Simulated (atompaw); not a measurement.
## Pseudopotential generation for Pt (Z = 78): PAW (atompaw), PBE, scalar-relativistic.

```json
{
  "Element": "platinum (Pt)",
  "Generator": "atompaw 4.2.0.5",
  "Type": "PAW",
  "Functional": "PBE",
  "Relativity": "scalar-relativistic",
  "Frozen core": "[Xe] 4f14",
  "Valence charge": "10",
  "Reference configuration": "5d9 6s0 6p0 (charge +1)",
  "Partial waves": "6s (bound, empty); 6s channel at 1.85 Ry; 6p (bound, empty); 6p channel at 4.8 Ry; 5d (bound); 5d channel at -0.4 Ry",
  "Local potential": "troulliermartins scheme with l = 3 at 0 Ry, radius 2.30 bohr",
  "Core correction": "smooth core density matched at 1.70 bohr",
  "Augmentation charge": "sinc compensation charge, radius 2.60 bohr; PAW radius 3.00 bohr; waves and projectors: bloechl"
}
```

All-electron outer shells of the reference configuration (PBE, scalar-relativistic, ld1.x):

| shell | level (eV) | outermost node (bohr) | outermost maximum (bohr) |
| --- | --- | --- | --- |
| 5p | -64.30 | 0.53 | 0.98 |
| 5d | -14.30 | 0.57 | 1.26 |
| 6s | -12.88 | 1.14 | 2.30 |
| 6p | -6.66 | 1.35 | 3.10 |

Results:

| Property | Result |
| --- | --- |
| Cutoffs needed | 35 Ry and 40 Ry (the cutoffs (Ry, on a coarse ladder) from which the occupation-weighted sum of valence levels, in a spherical-Bessel basis at the reference potential, stays within 10 and 1 mRy of its value at 400 Ry) |
| Ghost test | ghost state, extra bound levels that the all-electron valence spectrum of the same l lacks: s at -14.3 eV; a true bound ghost makes a file unfit for plane-wave use (spherical-Bessel basis up to 400 Ry, 20 bohr box) |
| Lowest eigenvalue of the overlap operator | 0.18 (s channel) |
| Overlap eigenvalues printed by atompaw (projector basis) | 0.058, 0.177, 0.192, 0.27, 2.12, 2.78 |
| Share of each valence orbital outside the PAW sphere | 6s 33 %, 6p 67 %, 5d 5 % |

Generation and tests took about 35 s on one core of a shared server CPU.
